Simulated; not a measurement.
`Sc1ccc(-c2ccc(-c3ccc(-c4ccc(-c5ccc(-c6ccc(S)s6)s5)s4)s3)s2)s1`. The state is a singlet with charge 0. Geometry PBE-D4/def2-SVP.

Cartesian coordinates in Å:
```
S 5.8855 10.6089 -2.7862
C 4.8939 9.4349 -1.9258
C 4.4169 9.5385 -0.6255
C 3.7431 8.3706 -0.1834
C 3.6918 7.3584 -1.1436
C 3.0651 6.0614 -1.0644
C 2.9745 5.0630 -2.0364
C 2.2811 3.9111 -1.6013
C 1.8253 3.9989 -0.2832
C 1.0948 3.0321 0.4925
C 0.6250 3.1197 1.8065
C -0.0523 1.9612 2.2454
C -0.1206 0.9544 1.2766
C -0.7280 -0.3469 1.3795
C -1.4567 -0.8846 2.4457
C -1.9099 -2.2010 2.2108
C -1.5424 -2.7067 0.9602
C -1.8208 -3.9918 0.3761
C -1.5236 -4.4633 -0.9060
C -1.9602 -5.7870 -1.1376
C -2.5987 -6.3632 -0.0371
C -3.1593 -7.6890 0.0805
C -2.9825 -8.7776 -0.7763
C -3.7223 -9.9252 -0.3913
C -4.4664 -9.7366 0.7669
S -5.3981 -10.9516 1.6374
S -4.2346 -8.1185 1.3951
S -2.6384 -5.2351 1.3027
S -0.6092 -1.5137 0.0769
S 0.6732 1.4759 -0.1966
S 2.2735 5.5452 0.4123
S 4.5317 7.8592 -2.5985
H 5.0073 10.8814 -3.7989
H 4.5485 10.4478 -0.0240
H 3.2810 8.2682 0.8087
H 3.4041 5.1770 -3.0415
H 2.1096 3.0249 -2.2281
H 0.7784 4.0124 2.4291
H -0.4815 1.8480 3.2496
H -1.6584 -0.3246 3.3683
H -2.5040 -2.7821 2.9301
H -1.0134 -3.8452 -1.6580
H -1.8364 -6.3144 -2.0926
H -2.3302 -8.7371 -1.6589
H -3.7240 -10.8779 -0.9379
H -6.6323 -10.3801 1.4825
```

Single mean-field runs in def2-SVP are fitted with def2-universal-jkfit.

Task: Estimate the orbital energies around the gap (eV) with PBE-D4/def2-SVP, r2SCAN-D4/def2-SVP, PBE0-D4/def2-SVP.

Result: 
```tsv
orbital	PBE-D4/def2-SVP	r2SCAN-D4/def2-SVP	PBE0-D4/def2-SVP
HOMO−9	-6.57	-6.90	-7.72
HOMO−8	-6.50	-6.83	-7.65
HOMO−7	-6.40	-6.72	-7.55
HOMO−6	-6.34	-6.66	-7.52
HOMO−5	-6.31	-6.63	-7.46
HOMO−4	-6.17	-6.51	-7.39
HOMO−3	-5.96	-6.30	-7.18
HOMO−2	-5.59	-5.87	-6.64
HOMO−1	-5.04	-5.26	-5.93
HOMO	-4.49	-4.67	-5.24
LUMO	-2.99	-3.05	-2.52
LUMO+1	-2.47	-2.50	-1.89
LUMO+2	-1.94	-1.93	-1.25
LUMO+3	-1.36	-1.30	-0.55
LUMO+4	-1.10	-0.99	-0.16
LUMO+5	-1.02	-0.92	-0.10
```

Wall times with 46 atoms in the input: PBE-D4/def2-SVP single point, 6 s; PBE0-D4/def2-SVP single point, 8 s; r2SCAN-D4/def2-SVP single point, 9 s. They ran on one NVIDIA H100 GPU, with 2 threads of AMD EPYC 7R13. Launch command: `dft run in.yaml --threads 2 --pin off --events-out ev --progress --plain --max-ram 20480MiB --backend cuda --devices 0, --max-vram 18GiB`. Each time covers all that its run computed. The hosts and some GPUs were shared, and the program was a development build.
